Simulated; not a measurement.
Es+, 98 electrons, occupied as [Rn] 5f11 7s1. All-electron calculation, Dirac Kohn-Sham, PBEsol, spin-unpolarised, spherical densities, finite nucleus; open shells fill j = l - 1/2 first; Fermi nuclear charge, rms radius 5.85 fm (estimated from 0.836 A^(1/3) + 0.57 fm). Program: a radial shooting solver on a logarithmic mesh with Libxc functionals.

Unscreened Slater integrals over Kohn-Sham orbitals (eV). Large and small components are both included.

\begin{tabular}{lr}
integral & value \\ \hline
F0(7s1/2,7s1/2) & 6.9562 \\
F0(7s1/2,5f7/2) & 8.7945 \\
G3(7s1/2,5f7/2) & 0.53188 \\
F0(7s1/2,5f5/2) & 8.8244 \\
G3(7s1/2,5f5/2) & 0.48483 \\
F0(7s1/2,6p3/2) & 8.4857 \\
G1(7s1/2,6p3/2) & 1.1127 \\
F0(5f7/2,5f7/2) & 21.188 \\
F2(5f7/2,5f7/2) & 10.280 \\
F4(5f7/2,5f7/2) & 6.6480 \\
F6(5f7/2,5f7/2) & 4.8603 \\
F0(5f7/2,5f5/2) & 21.587 \\
F2(5f7/2,5f5/2) & 10.498 \\
F4(5f7/2,5f5/2) & 6.7974 \\
G2(5f7/2,5f5/2) & 10.480 \\
G4(5f7/2,5f5/2) & 6.7885 \\
G6(5f7/2,5f5/2) & 4.9667 \\
F0(5f7/2,6p3/2) & 16.317 \\
F2(5f7/2,6p3/2) & 6.9276 \\
G2(5f7/2,6p3/2) & 4.4862 \\
G4(5f7/2,6p3/2) & 3.2813 \\
F0(5f5/2,5f5/2) & 22.004 \\
F2(5f5/2,5f5/2) & 10.737 \\
F4(5f5/2,5f5/2) & 6.9639 \\
F0(5f5/2,6p3/2) & 16.489 \\
F2(5f5/2,6p3/2) & 6.8661 \\
G2(5f5/2,6p3/2) & 4.2733 \\
G4(5f5/2,6p3/2) & 3.1529 \\
F0(6p3/2,6p3/2) & 14.324 \\
F2(6p3/2,6p3/2) & 7.7831 \\
\end{tabular}

Timing: the calculation behind this took 0.23 s (wall time) on one thread (processor not recorded).
